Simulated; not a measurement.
What each rung costs, and what it gives

Saddle point of CH5BClN, closed shell (CH₅BClN ([CH3][B]([NH2])[Cl]) → CH₄BN ([CH3][B][NH]) + HCl; bonds formed: Cl2–H4; bonds broken: B1–Cl2, N3–H4), PBE0-D4/def2-TZVP structure:

B1  (-0.303, 0.189, 0.088)
Cl2  (0.410, -1.182, -2.128)
N3  (-1.338, 0.344, -0.673)
H4  (-0.817, -0.343, -1.608)
C5  (0.854, 0.072, 1.061)
H6  (-2.233, 0.795, -0.643)
H7  (1.758, 0.500, 0.623)
H8  (1.045, -0.978, 1.290)
H9  (0.624, 0.602, 1.990)
(Å)

Barriers are electronic and count from the start structure reached by relaxing down the imaginary mode.

Basis: as named in each row; cores frozen in the correlated methods. B3LYP uses VWN-RPA correlation. Extrapolation: Hartree–Fock as exp(−7.88 √X), correlation as X^−2.97.

Times are rough, for one single point on 4 threads of a shared host (Arm Neoverse V1).

The estimate by CCSD(T) at an estimated basis limit (MP2 extrapolated from triple and quadruple zeta, plus CCSD(T) − MP2 in triple zeta) is 64.25 kcal/mol.

```tsv
method	basis	time (s)	barrier (kcal/mol)	method less estimate
HF	STO-3G	under 1	96.78	32.53
PBE-D4	STO-3G	under 1	74.17	9.91
SPW92	def2-SVP	under 1	59.56	-4.70
B3LYP-D4	6-31G	under 1	58.47	-5.79
PBE-D4	def2-SVP	under 1	59.32	-4.93
PBE0-D4	def2-SVP	under 1	64.36	0.10
SPW92	def2-TZVPP	under 1	57.76	-6.49
PBE-D4	def2-TZVPP	1	57.94	-6.31
BLYP-D4	def2-TZVPP	1	56.00	-8.26
B3LYP-D4	def2-TZVPP	2	60.20	-4.05
BHLYP-D4	def2-TZVPP	2	65.37	1.11
CCSD(T)	def2-SVP	2	69.47	5.22
PBE0-D4	def2-TZVPP	2	62.72	-1.53
CAM-B3LYP-D4	def2-TZVPP	2	62.72	-1.53
wB97M-V	def2-SVP	3	65.22	0.97
r2SCAN-D4	def2-TZVPP	3	60.41	-3.85
r2SCAN0-D4	def2-TZVPP	3	63.76	-0.49
PBE-QIDH	def2-TZVPP	3	66.10	1.85
B2PLYP	def2-TZVPP	3	62.38	-1.87
RPA on PBE	def2-TZVPP	3	65.65	1.39
wB97X-V	def2-TZVPP	5	65.07	0.81
wB97M-V	def2-TZVPP	6	63.30	-0.96
B97M-V	def2-TZVPP	6	62.60	-1.65
MP2	def2-QZVPP	12	64.18	-0.07
CCSD(T)	def2-TZVPP	49	65.55	1.30
```

All methods are single points on the PBE0-D4 structures.

No T1 diagnostic of these runs exceeds 0.015.

Labels in which every atom is bracketed show which atoms are joined, not bond orders.
